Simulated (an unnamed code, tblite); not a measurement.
Forces on [closo-1-(vinyl)B5H4]2- (C2H7B5²⁻) at its B3LYP-D4/def2-SVPD geometry. Total charge -2; singlet.

The xTB rows come from tblite. A multiply charged anion in the gas phase is held together partly by the finite basis. At PBE-D4/def2-TZVPD the highest occupied level of the charge -2 singlet lies above zero (up to 4.49 eV). The electron is either unbound and held by the finite basis, or the level is raised by self-interaction error. Another isomer (singlet) lies 0.08 eV lower at PBE0-D4/def2-TZVPD; other spin states weren't run for this one.

GFN1-xTB (tblite), largest force 1.73 eV/Å:

```xyz
14
positions Å, forces eV/Å
B     1.587   -0.005   -0.286    1.476   -0.383    0.777
B     0.485    1.337   -0.742   -0.232    1.695    0.066
B    -0.015    0.054    0.221   -0.023   -0.055   -0.129
B     1.481    0.568   -1.872   -0.442   -0.251    0.355
B     0.167   -0.350   -1.412   -0.809   -1.036   -1.122
C    -0.847   -0.186    1.504    0.026    0.061    0.140
C    -1.939   -0.972    1.739    0.094   -0.004   -0.223
H     2.564   -0.409    0.339   -0.095    0.026   -0.060
H     0.164    2.519   -0.658    0.017   -0.113   -0.009
H    -0.515    0.370    2.405   -0.007   -0.073   -0.209
H    -2.382   -1.584    0.942    0.037    0.138    0.329
H    -2.422   -1.032    2.727    0.060   -0.045   -0.290
H     2.183    0.819   -2.834   -0.196   -0.060    0.305
H    -0.512   -1.130   -2.071    0.093    0.100    0.071
```

GFN2-xTB (tblite), largest force 2.40 eV/Å:

```
B -0.605 0.555 -0.435
B 0.481 -0.793 0.023
B 0.363 0.097 -0.630
B -1.521 -0.677 1.722
B 0.624 0.542 0.057
C 0.562 0.217 -0.683
C -0.039 -0.084 -0.148
H 0.356 -0.148 0.212
H -0.114 0.422 0.019
H -0.059 0.023 0.212
H -0.002 0.113 0.348
H -0.202 -0.165 -0.021
H 0.362 0.142 -0.451
H -0.206 -0.245 -0.224
```

PBE-D4/def2-TZVPD (unnamed code), largest force 0.33 eV/Å:

```
B -0.126 0.075 -0.120
B 0.083 -0.166 -0.045
B -0.200 -0.072 0.248
B 0.066 0.019 -0.108
B 0.119 0.130 0.099
C 0.215 0.100 -0.200
C -0.097 -0.082 0.005
H -0.075 0.024 -0.034
H 0.013 -0.085 0.005
H 0.012 0.023 0.039
H -0.006 -0.004 0.000
H -0.029 -0.010 0.031
H -0.022 -0.008 0.034
H 0.046 0.055 0.048
```

Wall-clock times with 14 atoms in the input: PBE-D4/def2-TZVPD single point in the unnamed code, 6 s on 4 threads, on Arm Neoverse V1. The times give a sense of scale. The hosts were shared, and the unnamed code was a development build.
